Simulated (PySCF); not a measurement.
**Electron correlation in Rn²⁺ (radon, charge +2)**

[Xe] 4f14 5d10 6s1 6p5, high-spin 3P determinant (an excited configuration). All numbers are calculated (PySCF 2.14, a scalar-relativistic core potential, in aug-cc-pVQZ-PP with ECP60MDF). Frozen: 5s2 5p6 5d10; 6 electrons correlated.

| level | correlation energy (mhartree) |
| --- | --- |
| CCSD | -193.60 |
| (T) | -28.82 |
| CCSD(T) | -222.42 |

Diagnostics: T1 = 0.020, D1 = 0.0316, largest double amplitude 0.302.

Problem. Is a single reference adequate?

Solution. Not fully. Spin-orbit coupling, absent here, splits the open shell strongly. A double-excitation amplitude exceeds 0.15, a sign of near-degeneracy.
